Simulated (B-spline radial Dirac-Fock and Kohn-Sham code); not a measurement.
**Elastic scattering of 4.87 keV electrons by the At atom**

Calculated with a radial atomic solver, using relativistic (Dirac) partial waves in the static field of the Dirac-Fock atom with Furness-McCarthy exchange, without polarisation or absorption potentials.

```
θ (°)  dσ/dΩ (a₀²/sr)  Sherman function
    5            44.3             0.000
   10            6.36            -0.001
   15            1.95            -0.004
   20           0.883            -0.003
   25           0.468             0.005
   30           0.280             0.020
   35           0.184             0.032
   40           0.129             0.032
   45          0.0936             0.015
   50          0.0710            -0.020
   55          0.0566            -0.064
   60          0.0475            -0.099
   65          0.0416            -0.110
   70          0.0377            -0.092
   75          0.0347            -0.047
   80          0.0320             0.015
   85          0.0291             0.084
   90          0.0258             0.154
   95          0.0221             0.218
  100          0.0183             0.268
  105          0.0147             0.289
  110          0.0118             0.252
  115          0.0101             0.124
  120          0.0101            -0.070
  125          0.0121            -0.225
  130          0.0164            -0.280
  135          0.0229            -0.268
  140          0.0315            -0.231
  145          0.0417            -0.190
  150          0.0529            -0.152
  155          0.0644            -0.119
  160          0.0753            -0.090
  165          0.0849            -0.064
  170          0.0923            -0.041
  175          0.0970            -0.020
```

The total elastic cross section is 5.35 a₀², the first transport cross section 0.472 a₀² and the second, weighted with (3/2) sin²θ, 0.582 a₀². The mean deflection is ⟨1 − cos θ⟩ = 0.0883, and 3.1 % of the collisions scatter beyond 90°.

On this grid of angles the cross section has a minimum near 120°.
